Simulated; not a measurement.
Relaxation of Ge14SbH24⁺, a doped nanocrystal cut from the lattice of germanium (Sb on a surface site) with RKS PBE-D4/def2-SVP.

```sh
$ dft run in.yaml --threads 4 --pin off --events-out ev --progress --plain --max-ram 66560MiB --backend cuda --devices 0, --max-vram 37GiB
```

```yaml
crystal:
  periodic: [false, false, false]
  atoms:
    - {symbol: Ge, position_ang: [-4.241300, 1.423900, -0.179400]}
    - {symbol: Ge, position_ang: [1.392000, -4.232900, -0.177600]}
    - {symbol: Ge, position_ang: [-1.425500, -1.408700, -0.178800]}
    - {symbol: Ge, position_ang: [-1.413000, 1.412000, 2.652900]}
    - {symbol: Ge, position_ang: [1.400500, -1.419900, 2.637500]}
    - {symbol: Ge, position_ang: [-1.429200, 4.236700, -0.184200]}
    - {symbol: Ge, position_ang: [4.236400, -1.398000, -0.169200]}
    - {symbol: Ge, position_ang: [-2.872600, -0.031300, -1.601400]}
    - {symbol: Ge, position_ang: [-2.838300, 2.829200, 1.233500]}
    - {symbol: Ge, position_ang: [0.028800, -2.848600, -1.604500]}
    - {symbol: Ge, position_ang: [2.856700, -2.822300, 1.240100]}
    - {symbol: Ge, position_ang: [-0.010700, 2.801300, -1.596300]}
    - {symbol: Ge, position_ang: [2.827700, -0.021400, -1.609100]}
    - {symbol: Ge, position_ang: [-0.004000, -0.017100, 1.228700]}
    - {symbol: Sb, position_ang: [1.420500, 1.412100, -0.188700]}
    - {symbol: H, position_ang: [-5.122600, 2.289600, -1.069500]}
    - {symbol: H, position_ang: [-5.115100, 0.547300, 0.698100]}
    - {symbol: H, position_ang: [2.276800, -5.113100, -1.069400]}
    - {symbol: H, position_ang: [0.547200, -5.140100, 0.707000]}
    - {symbol: H, position_ang: [-2.295300, -2.313800, 0.688600]}
    - {symbol: H, position_ang: [-2.294200, 0.538100, 3.507500]}
    - {symbol: H, position_ang: [-0.556500, 2.292100, 3.515300]}
    - {symbol: H, position_ang: [0.537500, -2.283600, 3.497500]}
    - {symbol: H, position_ang: [2.292900, -0.521500, 3.517800]}
    - {symbol: H, position_ang: [2.392400, 2.415900, 0.812500]}
    - {symbol: H, position_ang: [-2.281600, 5.112900, -1.084100]}
    - {symbol: H, position_ang: [-0.541500, 5.111400, 0.704900]}
    - {symbol: H, position_ang: [5.121000, -2.319500, -1.079800]}
    - {symbol: H, position_ang: [5.131400, -0.529700, 0.683700]}
    - {symbol: H, position_ang: [-3.709500, -0.873800, -2.469400]}
    - {symbol: H, position_ang: [-1.941200, 0.878500, -2.477800]}
    - {symbol: H, position_ang: [-3.713400, 3.719400, 2.074000]}
    - {symbol: H, position_ang: [-0.882600, -3.709000, -2.497800]}
    - {symbol: H, position_ang: [0.879600, -1.964200, -2.463400]}
    - {symbol: H, position_ang: [3.701700, -3.699500, 2.126000]}
    - {symbol: H, position_ang: [-0.874800, 1.935300, -2.499100]}
    - {symbol: H, position_ang: [0.900900, 3.701900, -2.486700]}
    - {symbol: H, position_ang: [1.950600, -0.883400, -2.463600]}
    - {symbol: H, position_ang: [3.704100, 0.874800, -2.487100]}
basis:
  gaussian: {orbitals: def2-SVP, fitting: {mean_field: def2-universal-jkfit}}
total_charge: 1
hamiltonian: {xc: pbe, dispersion: d4}
scf: {lower_state_search: "off"}
output: {orbitals: {seedname: orbitals}}
relax: {f_tol: 0.03, max_steps: 70}
```

Run time 36 s (4 threads of AMD EPYC 7R13 on a shared host and a share (37 GiB) of an NVIDIA H100 80GB HBM3), peak host memory 4.6 GiB.

Positions (Å) and forces (eV/Å) at steps 1, 2, 3 of 3:

```xyz
39
step=1 energy=-797965.1279 eV
Ge   -4.241    1.424   -0.179    0.564   -0.026   -0.175
Ge    1.392   -4.233   -0.178    0.595    0.355    0.092
Ge   -1.425   -1.409   -0.179    0.423    0.050   -1.161
Ge   -1.413    1.412    2.653   -0.252    0.332   -1.071
Ge    1.401   -1.420    2.638    1.038    0.246   -0.658
Ge   -1.429    4.237   -0.184    0.005   -0.598    0.335
Ge    4.236   -1.398   -0.169   -0.115   -0.819   -0.335
Ge   -2.873   -0.031   -1.601    0.680    0.957    0.969
Ge   -2.838    2.829    1.234    0.520   -0.608   -0.522
Ge    0.029   -2.849   -1.605   -1.058   -0.447    0.843
Ge    2.857   -2.822    1.240   -0.951    0.274   -0.573
Ge   -0.011    2.801   -1.596   -0.881    2.540   -0.970
Ge    2.828   -0.021   -1.609    2.216   -0.648   -0.376
Ge   -0.004   -0.017    1.229   -1.304   -1.000    1.551
Sb    1.421    1.412   -0.189    0.874    0.650    0.988
H    -5.123    2.290   -1.069   -0.307    0.320   -0.269
H    -5.115    0.547    0.698   -0.344   -0.351    0.351
H     2.277   -5.113   -1.069    0.219   -0.212   -0.174
H     0.547   -5.140    0.707   -0.333   -0.209    0.276
H    -2.295   -2.314    0.689   -0.164   -0.190    0.457
H    -2.294    0.538    3.507   -0.346   -0.571    0.417
H    -0.556    2.292    3.515    0.603    0.469    0.560
H     0.537   -2.284    3.498   -0.715   -0.501    0.569
H     2.293   -0.521    3.518    0.028    0.189    0.153
H     2.392    2.416    0.812   -0.079   -0.109   -0.163
H    -2.282    5.113   -1.084   -0.243    0.302   -0.412
H    -0.541    5.111    0.705    0.308    0.199    0.121
H     5.121   -2.320   -1.080   -0.144    0.240    0.054
H     5.131   -0.530    0.684    0.394    0.512    0.325
H    -3.709   -0.874   -2.469   -0.832   -0.934   -0.879
H    -1.941    0.878   -2.478   -0.380   -0.446    0.031
H    -3.713    3.719    2.074   -0.465    0.529    0.540
H    -0.883   -3.709   -2.498   -0.159   -0.115   -0.130
H     0.880   -1.964   -2.463    0.257    0.289   -0.596
H     3.702   -3.700    2.126    0.536   -0.440    0.486
H    -0.875    1.935   -2.499    0.084   -0.332   -0.185
H     0.901    3.702   -2.487    0.118   -0.141    0.115
H     1.951   -0.883   -2.464   -0.509   -0.120   -0.423
H     3.704    0.875   -2.487    0.121    0.366   -0.162
39
step=2 energy=-797966.2758 eV
Ge   -4.256    1.421   -0.187    0.017   -0.055   -0.052
Ge    1.419   -4.250   -0.179   -0.028   -0.042   -0.049
Ge   -1.428   -1.426   -0.243   -0.014   -0.012    0.007
Ge   -1.446    1.455    2.658   -0.095   -0.022   -0.131
Ge    1.450   -1.443    2.655    0.118    0.105   -0.051
Ge   -1.458    4.259   -0.150   -0.004    0.090    0.016
Ge    4.273   -1.454   -0.143    0.135   -0.189   -0.116
Ge   -2.910   -0.039   -1.587    0.226    0.229    0.173
Ge   -2.855    2.822    1.222    0.055   -0.150   -0.129
Ge   -0.031   -2.900   -1.585   -0.142   -0.141    0.132
Ge    2.829   -2.849    1.230   -0.157    0.061   -0.128
Ge   -0.053    2.983   -1.652    0.130    0.146   -0.125
Ge    2.995   -0.055   -1.648    0.185    0.122    0.062
Ge   -0.102   -0.097    1.344    0.006   -0.002   -0.081
Sb    1.430    1.427   -0.159   -0.194   -0.204   -0.240
H    -5.145    2.309   -1.080   -0.111    0.111   -0.066
H    -5.135    0.531    0.713   -0.125   -0.075    0.121
H     2.304   -5.139   -1.081    0.102   -0.087   -0.041
H     0.532   -5.141    0.716   -0.048   -0.078    0.104
H    -2.278   -2.303    0.714   -0.064   -0.049    0.103
H    -2.297    0.508    3.522   -0.161   -0.085    0.195
H    -0.528    2.309    3.544    0.179    0.125    0.167
H     0.507   -2.290    3.519   -0.132   -0.208    0.249
H     2.299   -0.500    3.543    0.020    0.042    0.058
H     2.402    2.421    0.807    0.141    0.133    0.158
H    -2.290    5.133   -1.108   -0.149    0.186   -0.041
H    -0.515    5.131    0.708    0.061    0.089    0.038
H     5.138   -2.319   -1.098    0.087   -0.029    0.058
H     5.155   -0.506    0.691    0.132    0.087    0.102
H    -3.749   -0.926   -2.494   -0.339   -0.354   -0.250
H    -1.991    0.821   -2.496   -0.132   -0.133   -0.053
H    -3.727    3.738    2.099   -0.138    0.171    0.163
H    -0.927   -3.744   -2.512   -0.150   -0.158   -0.028
H     0.831   -2.008   -2.486    0.040    0.064   -0.230
H     3.724   -3.712    2.139    0.176   -0.139    0.129
H    -0.827    1.952   -2.512    0.163    0.093   -0.009
H     0.960    3.759   -2.525    0.074    0.116   -0.012
H     1.968   -0.837   -2.483   -0.033    0.078   -0.125
H     3.767    0.939   -2.531    0.169    0.164   -0.078
39
step=3 energy=-797966.5024 eV
Ge   -4.309    1.401   -0.182    0.043   -0.002   -0.078
Ge    1.404   -4.302   -0.175    0.034    0.037   -0.064
Ge   -1.486   -1.483   -0.224    0.003   -0.020   -0.034
Ge   -1.473    1.451    2.647   -0.011    0.058   -0.072
Ge    1.446   -1.465    2.649    0.107    0.036   -0.039
Ge   -1.464    4.351   -0.156   -0.024   -0.079    0.007
Ge    4.361   -1.466   -0.146   -0.057   -0.093   -0.030
Ge   -3.000   -0.118   -1.578    0.150    0.160    0.054
Ge   -2.870    2.841    1.191    0.104   -0.101   -0.103
Ge   -0.104   -2.987   -1.576    0.007    0.018    0.047
Ge    2.845   -2.862    1.202   -0.121    0.080   -0.105
Ge    0.031    3.129   -1.657   -0.149   -0.046   -0.059
Ge    3.134    0.018   -1.651   -0.035   -0.130   -0.015
Ge   -0.116   -0.113    1.319   -0.130   -0.104   -0.002
Sb    1.416    1.410   -0.219    0.185    0.203    0.075
H    -5.204    2.306   -1.066   -0.049    0.020   -0.029
H    -5.197    0.526    0.737   -0.034    0.037    0.101
H     2.308   -5.194   -1.064    0.017   -0.040   -0.016
H     0.533   -5.195    0.744    0.036   -0.018    0.088
H    -2.337   -2.349    0.750    0.007    0.007    0.088
H    -2.346    0.539    3.548   -0.039   -0.023    0.024
H    -0.533    2.301    3.538    0.073    0.035    0.044
H     0.538   -2.336    3.553   -0.035   -0.052    0.035
H     2.293   -0.517    3.539    0.004    0.038    0.012
H     2.393    2.402    0.785   -0.063   -0.076    0.067
H    -2.329    5.254   -1.072   -0.017    0.034   -0.012
H    -0.519    5.227    0.704   -0.026    0.035    0.086
H     5.254   -2.349   -1.062    0.006    0.019    0.014
H     5.248   -0.524    0.702    0.044   -0.008    0.100
H    -3.870   -1.035   -2.464   -0.133   -0.120   -0.006
H    -2.106    0.716   -2.533    0.024    0.009   -0.051
H    -3.738    3.767    2.083   -0.053    0.055    0.058
H    -1.023   -3.861   -2.466   -0.051   -0.073    0.056
H     0.734   -2.105   -2.529    0.048    0.079   -0.098
H     3.759   -3.727    2.110    0.058   -0.054    0.046
H    -0.700    2.094   -2.541   -0.049    0.024   -0.137
H     1.043    3.930   -2.514    0.070    0.027    0.068
H     2.094   -0.718   -2.521    0.007   -0.065   -0.160
H     3.926    1.025   -2.517    0.049    0.095    0.043
```

The run ended here without meeting its force threshold.

In the def2 sets Sb takes a core potential; there is no spin–orbit coupling. Single mean-field runs in def2-SVP are fitted with def2-universal-jkfit.
